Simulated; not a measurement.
Problem. Isoelectronic series with 16 electrons, all held in the configuration [Ne] 3s2 3p4, which need not be the ground one along the series. Calculated with a radial shooting solver on a logarithmic mesh with Libxc functionals: Dirac Kohn-Sham, LDA (Slater exchange, Perdew-Wang correlation), spin-unpolarised, spherical densities, finite nucleus; open shells fill j = l - 1/2 first; Fermi nuclear charge, rms radius of each element as measured or else 0.836 A^(1/3) + 0.57 fm. Total energies (hartree) and mean radii <r> (bohr):

ion,E (hartree),3p3/2,3p1/2,3s1/2,2p3/2
S,-397.83474,2.076,2.066,1.694,0.4442
Sc5+,-754.53981,1.055,1.049,1.010,0.3081
Fe10+,-1231.30539,0.7298,0.7243,0.7246,0.2355
Ga15+,-1829.70788,0.5606,0.5548,0.5656,0.1904
Kr20+,-2552.01739,0.4557,0.4494,0.4634,0.1597
Nb25+,-3401.10289,0.3839,0.3770,0.3918,0.1374
Pd30+,-4380.46772,0.3315,0.3240,0.3387,0.1205
Sb35+,-5494.33742,0.2915,0.2834,0.2976,0.1073
Ba40+,-6747.7559,0.2600,0.2512,0.2647,0.09656
Pm45+,-8146.7417,0.2345,0.2249,0.2378,0.08774
Dy50+,-9698.4081,0.2133,0.2030,0.2153,0.08034
Lu55+,-11411.3623,0.1955,0.1844,0.1961,0.07403
Os60+,-13295.9291,0.1803,0.1684,0.1794,0.06859
Rn70+,-17631.7210,0.1557,0.1419,0.1519,0.05967
Pa75+,-20117.0867,0.1456,0.1307,0.1404,0.05597
Cm80+,-22842.8402,0.1365,0.1206,0.1299,0.05265
Md85+,-25838.7493,0.1285,0.1113,0.1202,0.04967
Sg90+,-29142.1621,0.1212,0.1028,0.1114,0.04697
Rg95+,-32801.6231,0.1146,0.09472,0.1031,0.04451
Lv100+,-36882.5834,0.1085,0.08710,0.09534,0.04226

Estimate the row of Tl65+.

Solution. E (hartree) -15364.4622; 3p3/2 0.1672; 3p1/2 0.1543; 3s1/2 0.1649; 2p3/2 0.06385.

Timing: 21 timed runs behind this took 0.09 to 0.1 s of wall time each (median 0.09 s), on one thread (processor not recorded).
